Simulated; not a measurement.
Consider the redistribution: `BC[SiH2]CC` + `F[SiH2][SiH2]Cl` → `CC[SiH2][SiH2]F` + `BC[SiH2]Cl`.

Computed with an electronic-structure code on PBE0-D4/def2-TZVP structures; ΔE is electronic, products minus reactants. CCSD(T)/CBS is the MP2 limit (def2-TZVPP, def2-QZVPP) plus CCSD(T) − MP2 in def2-TZVPP, frozen cores. This one scheme is used for every species. DFT in def2-TZVPP. B3LYP here is the variant with VWN-RPA as its local correlation; programs differ in this. One conformer a species, not always the lowest.

(1) Is it downhill or uphill in electronic energy at CCSD(T)/CBS, and by how much? (Estimate.)

(2) What do these levels give: r2SCAN-D4, PBE0-D4, B3LYP-D4, ωB97X-V, PBE, r2SCAN, B3LYP, HF/def2-TZVPP, HF/def2-QZVPP, SCS-MP2/def2-QZVPP, HF/CBS(def2), CCSD/CBS(def2)? (Estimate.)

Largest T1 diagnostic among the species: 0.011.

## Answers

(1) The calculation gave: Downhill: ΔE = -0.05 eV.

(2) Computed: r2SCAN-D4 -0.06, PBE0-D4 -0.05, B3LYP-D4 -0.04, ωB97X-V -0.05, PBE -0.07, r2SCAN -0.06, B3LYP -0.08, HF/def2-TZVPP -0.10, HF/def2-QZVPP -0.09, SCS-MP2/def2-QZVPP -0.06, HF/CBS(def2) -0.09, CCSD/CBS(def2) -0.05 eV.

In def2-TZVPP, CCSD(T) changes the Hartree–Fock value by +0.04 eV (the triples alone add +0.00 eV) and MP2 changes it by +0.04 eV. The D4 term adds +0.04 eV with B3LYP and +0.02 eV with PBE0; it sums over pairs of atoms, weighted by their polarisabilities, and B3LYP, whose exchange is more repulsive, gets the larger term.

Wall times of runs on species here (8 to 16 atoms): PBE0-D4/def2-TZVPP single point (4 runs), 3.2 to 4.9 s each on 2 to 4 threads; CCSD(T)/def2-TZVPP single point (4 runs), 11 s to 21 min each on 2 to 4 threads, plus one NVIDIA H100 GPU for one of the runs. They ran on AMD EPYC 7R13 or Arm Neoverse V1. The hosts and some GPUs were shared with other jobs. The program was a development build.
